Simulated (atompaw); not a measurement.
## Plane-wave convergence, PAW (atompaw) potential for iron (Fe)

iron, PAW, made with atompaw 4.2.0.5 (PBE, scalar-relativistic). Core [Ar], reference 3d6 4s1 4p1. Waves: 4s (bound): rc 2.25 bohr; 4s channel at -0.05 Ry: rc 2.95 bohr; 4p (bound): rc 2.95 bohr; 4p channel at 0.7 Ry: rc 2.95 bohr; 3d (bound): rc 1.30 bohr; 3d channel at 1.3 Ry: rc 1.30 bohr. Local part: vpsmatchnc scheme with l = 3 at 0.5 Ry, radius 2.45 bohr. Core correction: smooth core density matched at 2.25 bohr. Augmentation charge: sinc compensation charge, radius 2.45 bohr; PAW radius 2.95 bohr; waves and projectors: custom rrkj gramschmidtortho.

The pseudo-atom Hamiltonian at the reference potential is diagonalised in spherical Bessel functions j_l(qr) that vanish at 20 bohr, with q² up to the cutoff. All-electron valence levels (Ry): 4s -0.4675, 4p -0.1559, 3d -0.6754.

Q: How do the lowest levels (Ry) of each channel move with the cutoff, and are there ghosts?

A:

| cutoff (Ry) | s #1 | s #2 | p #1 | d #1 | f #1 | f #2 | Σ f·Δε (mRy) |
| --- | --- | --- | --- | --- | --- | --- | --- |
| 8 | -0.4674 | -0.0270 | -0.1558 | 0.0277 | 0.0920 | 0.2121 | 4218.7 |
| 12 | -0.4681 | -0.4037 | -0.1559 | 0.0237 | 0.0920 | 0.2121 | 4195.0 |
| 18 | -1.0308 | -0.4675 | -0.1559 | -0.0117 | 0.0920 | 0.2121 | 3982.5 |
| 25 | -1.1307 | -0.4675 | -0.1559 | -0.1696 | 0.0920 | 0.2121 | 3034.9 |
| 35 | -1.1596 | -0.4675 | -0.1559 | -0.4948 | 0.0920 | 0.2121 | 1083.6 |
| 45 | -1.1648 | -0.4675 | -0.1559 | -0.6377 | 0.0920 | 0.2121 | 226.6 |
| 55 | -1.1655 | -0.4675 | -0.1559 | -0.6717 | 0.0920 | 0.2121 | 22.4 |
| 70 | -1.1655 | -0.4675 | -0.1559 | -0.6745 | 0.0920 | 0.2121 | 5.4 |
| 90 | -1.1655 | -0.4675 | -0.1559 | -0.6750 | 0.0920 | 0.2121 | 2.4 |
| 110 | -1.1655 | -0.4675 | -0.1559 | -0.6753 | 0.0920 | 0.2121 | 0.5 |
| 140 | -1.1655 | -0.4675 | -0.1559 | -0.6754 | 0.0920 | 0.2121 | 0.4 |
| 400 | -1.1655 | -0.4675 | -0.1559 | -0.6754 | 0.0920 | 0.2121 | 0.0 |

Result: ghost state, extra bound levels that the all-electron valence spectrum of the same l lacks: s at -15.9 eV (a true bound ghost makes a file unfit for plane-wave use); 10 mRy is reached at 60 Ry and 1 mRy at 110 Ry.

Time and hardware: the atompaw run behind this took 7.7 s of wall time on one thread (processor not recorded).
